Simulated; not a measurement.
Task: Bk+, configuration [Rn] 5f9 7s1. Calculated with a radial shooting solver on a logarithmic mesh with Libxc functionals: Dirac Kohn-Sham, PBEsol, spin-unpolarised, spherical densities, point nucleus; open shells fill j = l - 1/2 first. Some entries of the table are withheld. Estimate them.

orbital  occ.  eigenvalue (hartree)  <r^2> (bohr^2)
1s1/2       2             -4849.970       0.0002240
2s1/2       2             -924.5463        0.003272
2p1/2       2             -892.6452        0.002229
2p3/2       4             -708.8984        0.003389
3s1/2       2                   (1)         0.02123
3p1/2       2             -222.9646         0.01897
3p3/2       4             -180.0342         0.02504
3d3/2       4                   (2)         0.01865
3d5/2       6                   (3)         0.02025
4s1/2       2             -62.43993         0.09736
4p1/2       2             -55.85371         0.09652
4p3/2       4             -44.36024          0.1229
4d3/2       4             -34.07258          0.1205
4d5/2       6             -32.00273          0.1287
4f5/2       6             -18.44741          0.1186
4f7/2       8             -17.88424          0.1224
5s1/2       2             -14.32129          0.4045
5p1/2       2                   (4)          0.4345
5p3/2       4                   (5)          0.5541
5d3/2       4              -4.91863          0.6818
5d5/2       6              -4.48886          0.7323
6s1/2       2              -2.22738           1.986
6p1/2       2              -1.45432           2.508
6p3/2       4              -1.00888           3.514
5f5/2       6              -0.38849           1.876
7s1/2       1              -0.33958           14.65
5f7/2       3              -0.33527           2.059
6d3/2       0              -0.25449           10.10
6d5/2       0              -0.23288           11.49
7p1/2       0              -0.21444           22.92
7p3/2       0              -0.17659           30.54

Result: 
(1) 3s1/2 eigenvalue (hartree): -237.3956
(2) 3d3/2 eigenvalue (hartree): -157.8079
(3) 3d5/2 eigenvalue (hartree): -149.3829
(4) 5p1/2 eigenvalue (hartree): -11.66610
(5) 5p3/2 eigenvalue (hartree): -8.77033

The calculation behind this needed 0.26 s of wall time on one thread (processor not recorded).
